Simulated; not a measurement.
Reactions of C$_{3}$H$_{3}$ClO (`C#CC(O)Cl`).

Gas-phase electronic energies from the program, PBE0-D4/def2-TZVP geometries. CCSD(T)/CBS is the MP2 limit (def2-TZVPP, def2-QZVPP) plus CCSD(T) − MP2 in def2-TZVPP, frozen cores. This one scheme is used for every species, atoms too. DFT in def2-TZVPP. No spin–orbit coupling; open shells (•) take unrestricted orbitals. Spin–orbit coupling would lower the free atoms: a little for C, Cl, O. def2 core potentials past Kr. For I, Sn outer-core shells are correlated without core-valence functions, so the limit isn't a true one: a few kJ/mol of doubt a bond, and 10 to 20 or more in all where bonds break to atoms. Each species was taken in one conformer, which may not be the lowest.

```
                                          reaction  B2PLYP (eV)  CCSD(T)/CBS(def2) (eV)
                        `C#CC(O)Cl` → `C=C=C(O)Cl`        -0.03                    0.03
`C#CC(O)Cl` + `[SnH4]` → `C#C[CH](Cl)[SnH3]` + H₂O        -0.50                   -0.68
              `C#CC(O)Cl` → 3 C• + Cl• + 3 H• + O•        33.44                   33.74
                 `C#CC(O)Cl` + H₂ → `C#CCCl` + H₂O        -0.96                   -1.00
                        `C#CC(O)Cl` → `CC(Cl)=C=O`        -0.97                   -0.82
          `C#CC(O)Cl` + HI → `OC(Cl)I` + acetylene         0.24                    0.17
         `C#CC(O)Cl` + H–F → `OC(F)Cl` + acetylene         0.10                    0.19
                  `C#CC(O)Cl` + H₂ → `C#CCO` + HCl        -0.77                   -0.76
              `C#CC(O)Cl` + H₂S → `C#CC(O)S` + HCl        -0.03                   -0.08
                        `C#CC(O)Cl` → `C=CC(=O)Cl`        -1.63                   -1.52
```

Largest T1 diagnostic: 0.015, for `C=CC(=O)Cl`.

Wall times of runs on species here (2 to 10 atoms): PBE0-D4/def2-TZVPP single point (18 runs), 0.05 to 3.8 s each; PBE0-D4/def2-TZVP relaxation (18 runs), 0.15 to 52 s each; MP2/def2-QZVPP single point (9 runs), 8.5 to 28 s each; PBE0-D4/def2-TZVP vibrational analysis (17 runs), 0.15 s to 2.9 min each. They ran on 2 to 4 threads of various AMD EPYC, Arm Neoverse and Intel Xeon processors (where recorded). Some hosts were shared, and the program was a development build.
